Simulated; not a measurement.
`Cl[SiH2][NH][GeH3]`. Total charge 0; spin multiplicity 1.

Z-matrix (Å, degrees):
```
Si
N 1 1.700
Cl 1 2.071 2 113.9
H 1 1.480 2 109.8 3 118.4
H 1 1.479 2 108.8 3 -117.5
Ge 2 1.848 1 126.1 3 77.6
H 2 1.010 1 116.5 3 -82.3
H 6 1.537 2 108.4 1 140.5
H 6 1.533 2 105.9 1 21.0
H 6 1.539 2 110.9 1 -99.2
```

Question: List the harmonic frequencies (cm⁻¹, unscaled) at PBE0-D4/def2-TZVP. (An estimate is asked.)

Answer: The calculation gave: 40, 66, 161, 252, 374, 500, 544, 572, 632, 702, 799, 839, 867, 887, 897, 929, 968, 1192, 2148, 2159, 2183, 2249, 2261, 3611.

Question: Is this a minimum?

Answer: Yes, all 24 modes are real.

Question: Give the ideal-gas thermochemistry at 298.15 K and 1 bar (rigid rotor, harmonic oscillator; point group C1, symmetry number 1).

Answer: Zero-point energy 154.5 kJ/mol; H(298) − E = 175.9 kJ/mol; entropy 367.6 J/(mol·K), of which translation 171.9, rotation 118.8, vibration 76.9; G(298) − E = 66.3 kJ/mol. Modes under 100 cm⁻¹ are hindered rotations or soft bends, so the harmonic entropy is rough.

Question: Rotational constants (cm⁻¹)?

Answer: 0.2175, 0.03328, 0.03033.

Wall-clock times of runs on this molecule (10 atoms): PBE0-D4/def2-TZVP relaxation, 34 s; PBE0-D4/def2-TZVP vibrational analysis, 2.3 min. They ran on 4 threads of Arm Neoverse V1. The hosts were shared, and the program was a development build.
